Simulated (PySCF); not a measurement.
Work out the structure from these simulated measurements.

Formula: C2H10OSi3.

| Property | Result |
| --- | --- |
| UV, first state | lowest singlet excitation: 5.55 eV (223 nm, f = 0.004) [TDDFT PBE0/def2-SVPD] |
| Polarisability | 106.5 au [PBE0/def2-SVPD] |
| Triplet | lowest triplet excitation (Tamm–Dancoff): 3.95 eV [TDA PBE0/def2-SVPD] |
| 1H NMR | chemical shifts (computed TMS as zero) by class: 7.50 (1 H), 7.22 (1 H), 5.45 (2 H), 5.21 (3 H), 4.08 (3 H) ppm [GIAO PBE0/pcSseg-1] |
| UV, strongest line | among the 6 lowest singlet transitions: S2 at 6.22 eV (199 nm, f = 0.164) [TDDFT PBE0/def2-SVPD] |
| NMR, other nuclei | isotropic shieldings of nuclei other than C and H, by class: 335 (1 O), 388 (1 Si), 394 (1 Si), 436 (1 Si) ppm [GIAO PBE0/pcSseg-1] |
| 13C NMR | chemical shifts (computed TMS as zero) by class: 162.6 (1 C), 150.1 (1 C) ppm [GIAO PBE0/pcSseg-1] |
| Rotational structure | rotational constants A, B, C: 6.975, 0.617, 0.581 GHz [GFN2-xTB] |

Electronic properties: PySCF, gas phase, density fitting. Levels stand in brackets. NMR shifts are as computed; neighbouring signals can stand in another order in a measured spectrum. Geometry: GFN2-xTB, one conformer, isolated molecule. Each NMR value is the plain mean over a class of atoms that symmetry, rotation or inversion makes alike.

Task: What is the compound? Reason from the data.

Result: Numbering: `[SiH3:1]/[CH:2]=[CH:3]\[SiH2:4][O:5][SiH3:6]`. Its formula, C2H10OSi3, gives 1 degree of unsaturation: 0 rings and 1 π bond in the structure found. 2 carbons fall into 2 classes; from least to most shielded: alkene CH carbon [C3] (162.6 ppm), alkene CH carbon [C2] (150.1 ppm). Hydrogen classes from least to most shielded: 1 H on an alkene CH carbon, C3 (7.50 ppm), 1 H on an alkene CH carbon, C2 (7.22 ppm), 2 H on an oxygen-bound silicon, Si4 (5.45 ppm), 3 H on an oxygen-bound silicon, Si6 (5.21 ppm), 3 H on an SiH3 silicon, Si1 (4.08 ppm). The other shieldings belong to: 335 ppm, siloxane oxygen [O5]; 388 ppm, oxygen-bound silicon [Si4]; 394 ppm, oxygen-bound silicon [Si6]; 436 ppm, SiH3 silicon [Si1]. S1 is mainly HOMO−1→LUMO (weight 0.94); the largest Löwdin shares of the orbital it empties are 0.20 on an alkene CH carbon, 0.15 on the siloxane oxygen, 0.14 on an alkene CH carbon and 0.13 on an oxygen-bound silicon, of the orbital it fills 0.31 on each of 2 atoms of one kind (alkene CH carbon), 0.11 on the SiH3 silicon and 0.09 on an oxygen-bound silicon. The optimised geometry has point group C1 and is an asymmetric top. Structure: `[SiH3]/C=C\[SiH2]O[SiH3]`. Computed isomers that give other values at the same levels: `[SiH3]/C=C(/[SiH3])O[SiH3]` (13C chemical shifts (computed TMS as zero) by class: 173.0 (1 C), 125.7 (1 C) ppm); `C[C@H]1[SiH2][Si@H](O)[SiH2]1` (13C chemical shifts (computed TMS as zero) by class: 21.3 (1 C), 0.5 (1 C) ppm); `O=CC([SiH3])([SiH3])[SiH3]` (13C chemical shifts (computed TMS as zero) by class: 208.0 (1 C), 26.0 (1 C) ppm). The assignments are read from this structure; whether some other isomer fits the data as well wasn't checked.

The values belong to the conformer `[SiH3:1]/[CH:2]=[CH:3]\[SiH2:4][O:5][SiH3:6]`: C2–C3–Si4–O5 168°.

Wall-clock times with 16 atoms in the input: PBE0/pcSseg-1 NMR shielding (4 runs), 26 to 59 s each; TDDFT PBE0/def2-SVPD, 61 s. They ran on one thread of various Arm Neoverse and Intel Xeon processors. The times give a sense of scale, and aren't a controlled comparison. The hosts were shared, so the times are rough.
